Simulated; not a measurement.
Zr II, 39 electrons, occupied as [Kr] 4d2 5s1.

All-electron calculation, Dirac Kohn-Sham, BLYP, spin-unpolarised, spherical densities, point nucleus; open shells are shared between the two j in proportion to 2j + 1. Program: a radial shooting solver on a logarithmic mesh with Libxc functionals.

Energy parts (hartree):
| part | energy |
|---|---|
| total | -3599.20817 |
| kinetic | 3719.72818 |
| electron-nucleus | -8676.08460 |
| Hartree | 1471.58741 |
| exchange-correlation | -114.43917 |

Orbitals (lengths in bohr, moments of r in powers of bohr; <r^-3> diverges for s and p1/2; r(90%) holds 90 % of the orbital's charge):
[
 {"orbital": "1s1/2", "occ.": "2", "eigenvalue (hartree)": "-655.1489", "<r^-3>": "-", "<r>": "0.03706", "<r^2>": "0.001852", "r(90%)": "0.0664"},
 {"orbital": "2s1/2", "occ.": "2", "eigenvalue (hartree)": "-90.96772", "<r^-3>": "-", "<r>": "0.1623", "<r^2>": "0.03111", "r(90%)": "0.251"},
 {"orbital": "2p1/2", "occ.": "2", "eigenvalue (hartree)": "-83.30329", "<r^-3>": "-", "<r>": "0.1386", "<r^2>": "0.02359", "r(90%)": "0.227"},
 {"orbital": "2p3/2", "occ.": "4", "eigenvalue (hartree)": "-80.14598", "<r^-3>": "2036", "<r>": "0.1430", "<r^2>": "0.02498", "r(90%)": "0.233"},
 {"orbital": "3s1/2", "occ.": "2", "eigenvalue (hartree)": "-15.09918", "<r^-3>": "-", "<r>": "0.4585", "<r^2>": "0.2412", "r(90%)": "0.679"},
 {"orbital": "3p1/2", "occ.": "2", "eigenvalue (hartree)": "-12.24688", "<r^-3>": "-", "<r>": "0.4551", "<r^2>": "0.2416", "r(90%)": "0.690"},
 {"orbital": "3p3/2", "occ.": "4", "eigenvalue (hartree)": "-11.74420", "<r^-3>": "328.0", "<r>": "0.4656", "<r^2>": "0.2527", "r(90%)": "0.705"},
 {"orbital": "3d3/2", "occ.": "4", "eigenvalue (hartree)": "-6.71238", "<r^-3>": "46.47", "<r>": "0.4506", "<r^2>": "0.2458", "r(90%)": "0.725"},
 {"orbital": "3d5/2", "occ.": "6", "eigenvalue (hartree)": "-6.62056", "<r^-3>": "44.50", "<r>": "0.4541", "<r^2>": "0.2495", "r(90%)": "0.731"},
 {"orbital": "4s1/2", "occ.": "2", "eigenvalue (hartree)": "-2.24158", "<r^-3>": "-", "<r>": "1.212", "<r^2>": "1.667", "r(90%)": "1.77"},
 {"orbital": "4p1/2", "occ.": "2", "eigenvalue (hartree)": "-1.47588", "<r^-3>": "-", "<r>": "1.347", "<r^2>": "2.083", "r(90%)": "2.01"},
 {"orbital": "4p3/2", "occ.": "4", "eigenvalue (hartree)": "-1.41013", "<r^-3>": "42.98", "<r>": "1.378", "<r^2>": "2.181", "r(90%)": "2.05"},
 {"orbital": "5s1/2", "occ.": "1", "eigenvalue (hartree)": "-0.36558", "<r^-3>": "-", "<r>": "3.423", "<r^2>": "13.23", "r(90%)": "5.00"},
 {"orbital": "4d3/2", "occ.": "0.8", "eigenvalue (hartree)": "-0.36548", "<r^-3>": "2.701", "<r>": "2.138", "<r^2>": "5.563", "r(90%)": "3.45"},
 {"orbital": "4d5/2", "occ.": "1.2", "eigenvalue (hartree)": "-0.36032", "<r^-3>": "2.567", "<r>": "2.159", "<r^2>": "5.671", "r(90%)": "3.49"}
]

The highest occupied level is 4d5/2 at -9.805 eV. Summed over all electrons, <r^2> = 45.38 bohr^2, which gives a Langevin (diamagnetic) susceptibility term of -35.9 x 10^-6 cm^3/mol.

Timing: the calculation behind this took 0.15 s of wall time on one thread (processor not recorded).
